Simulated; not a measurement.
Mo(CH)(OH)3 (CH4MoO3), relaxed as a singlet with RKS r2SCAN-D4/def2-SVP, starting from the GFN2-xTB geometry. Force threshold 0.02 eV/Å.

In the def2 sets Mo takes a core potential; there is no spin–orbit coupling. The restricted singlet is unstable towards broken spin symmetry in Hartree–Fock (as tested in another run); at r2SCAN-D4/def2-SVP this wasn't settled.

Start:

```xyz
9

Mo   -0.036   -0.122   -0.281
C     0.171    0.598    1.366
H     0.288    1.010    2.348
O    -0.327   -1.938   -0.031
H    -0.405   -2.603    0.660
O     1.555    0.232   -1.184
H     2.405    0.657   -1.031
O    -1.501    0.745   -1.031
H    -2.151    1.422   -0.817
```

```json
{"step": "1", "energy (eV)": "-9092.6692", "largest force component (eV/Å)": "4.459", "SCF passes": "31"}
{"step": "2", "energy (eV)": "-9092.9019", "largest force component (eV/Å)": "0.404", "SCF passes": "33"}
{"step": "3", "energy (eV)": "-9092.9666", "largest force component (eV/Å)": "0.622", "SCF passes": "32"}
{"step": "4", "energy (eV)": "-9093.0122", "largest force component (eV/Å)": "0.170", "SCF passes": "32"}
{"step": "5", "energy (eV)": "-9093.0204", "largest force component (eV/Å)": "0.025", "SCF passes": "33"}
{"step": "6", "energy (eV)": "-9093.0205", "largest force component (eV/Å)": "0.006", "SCF passes": "27"}
```

Force components are those of the run's own axes.

End:

```xyz
9

Mo   -0.041   -0.144   -0.337
C     0.150    0.528    1.241
H     0.271    0.954    2.244
O    -0.338   -1.988   -0.087
H    -0.365   -2.404    0.785
O     1.567    0.215   -1.253
H     2.308    0.687   -0.852
O    -1.523    0.734   -1.101
H    -2.028    1.416   -0.639
```

By distances, no bond broke or formed. The bond that changes most is Mo1–C2, from 1.81 to 1.73 Å (atoms count from 1).

No frequencies were taken in this run, so the end may be a saddle point.

Run time 15 s (4 threads of Arm Neoverse V2 on a shared host).
